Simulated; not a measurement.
The gradient vanishes at this geometry of [AsH3]+ (point group D3h).

```xyz
4

As     0.0000     0.0000     0.0000
H      1.4843     0.0000     0.0000
H     -0.7421     1.2854     0.0000
H     -0.7421    -1.2854     0.0000
```
Charge +1, spin multiplicity 2.

Minimum or saddle, according to frozen-core CCSD(T)/def2-TZVP, unrestricted?

First-order saddle, 625i cm⁻¹. Harmonic wavenumbers (cm⁻¹): 625i, 902, 902, 2358, 2430, 2430. The lowest imaginary mode moves mainly H2, H3, H4. Stepping along it and relaxing lowers the energy by 14.53 kJ/mol: the bonds are kept, in a shape that is pyramidal, angles summing to 338° (that point against this one: another conformation or arrangement), and the point group is then C3v (minimum). At the final point <S²> of the reference = 0.76.
